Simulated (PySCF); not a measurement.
**Vertical ionisation of several complexes**

Computed with PySCF 2.14.0, PBE0, def2-SVP on the ligands and scalar-relativistic core potentials on the metal (def2; Stuttgart 1997 for actinides; CRENBL for Ra), no spin-orbit coupling, vacuum. One electron is taken off at the relaxed geometry; the lower of the one or two spin states computed is given. Charges are Mulliken's.

```json
{"compound": "Pb(CN)2", "state": "singlet", "point group": "C2v", "M–first ligand (Å)": "2.281", "ionisation energy (eV)": "10.91", "−ε(HOMO) (eV)": "8.89", "state after": "doublet", "change of charge on M (e)": "0.39", "spin on M after (e)": "0.25"}
{"compound": "LrH3(H2O)", "state": "singlet", "point group": "C1", "M–first ligand (Å)": "1.971", "ionisation energy (eV)": "8.47", "−ε(HOMO) (eV)": "6.32", "state after": "doublet", "change of charge on M (e)": "0.55", "spin on M after (e)": "0.05"}
{"compound": "ThO2", "state": "singlet", "point group": "C2v", "M–first ligand (Å)": "1.889", "ionisation energy (eV)": "8.86", "−ε(HOMO) (eV)": "6.60", "state after": "doublet", "change of charge on M (e)": "0.67", "spin on M after (e)": "0.09"}
{"compound": "La(OH)3", "state": "singlet", "point group": "C3v", "M–first ligand (Å)": "2.182", "ionisation energy (eV)": "9.34", "−ε(HOMO) (eV)": "7.34", "state after": "doublet", "change of charge on M (e)": "0.30", "spin on M after (e)": "-0.13"}
{"compound": "Bi(SH)3", "state": "singlet", "point group": "C3", "M–first ligand (Å)": "2.558", "ionisation energy (eV)": "8.88", "−ε(HOMO) (eV)": "7.04", "state after": "doublet", "change of charge on M (e)": "0.15", "spin on M after (e)": "-0.05"}
```

**Question.** What follows for compound BiF5, state singlet, point group C2v, M–first ligand (Å) 1.994?

**Answer.** ionisation energy (eV): 14.44, −ε(HOMO) (eV): 12.06, state after: doublet, change of charge on M (e): 0.11, spin on M after (e): -0.06.

One start shape was tried for each compound. Distances are means of the shortest metal–ligand contacts. Open shells may have lower solutions than those found. Not shown here to be minima: LrH3(H2O).

Timing: 19 timed runs behind this (inputs of 3 to 7 atoms) took 1.8 to 64 s of wall time each (median 14 s), on 2 threads of various Arm Neoverse and Intel Xeon processors. The hosts were shared with other jobs.
